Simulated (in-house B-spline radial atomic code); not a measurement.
Whole-atom quantities along the 102-electron series, configuration [Rn] 5f14 7s2. Breit and QED terms are first order and not part of the total energy; the density at the nucleus is averaged over the nuclear charge. Computed with an all-electron radial atomic-structure program (B-spline basis): Dirac-Hartree-Fock, average of the configuration, finite nuclei.

| ion | Z | E/Z² (Eh) | Σ<r²> (bohr²) | n(0)/Z³ (bohr⁻³) | Lamb diamagnetic shielding (ppm) | repulsion over attraction | Breit energy (eV) | self-energy (eV) | vacuum polarisation (eV) | Dirac less non-relativistic energy (Eh) |
| --- | --- | --- | --- | --- | --- | --- | --- | --- | --- | --- |
| No | 102 | -3.5314 | 88.637 | 11.661 | 16998.2 | 0.13267 | 1458.31 | 1469.51 | -410.31 | -3951.29 |
| Lr+ | 103 | -3.5542 | 71.638 | 12.263 | 17329.4 | 0.13159 | 1513.3 | 1539.35 | -437.32 | -4149.05 |
| Rf2+ | 104 | -3.5773 | 62.197 | 12.97 | 17667.6 | 0.13043 | 1570.19 | 1612.73 | -466.51 | -4356.32 |

Cost: 6 timed runs behind this took 0.11 to 2.5 s of wall time each (median 1 s), on one thread (processor not recorded).
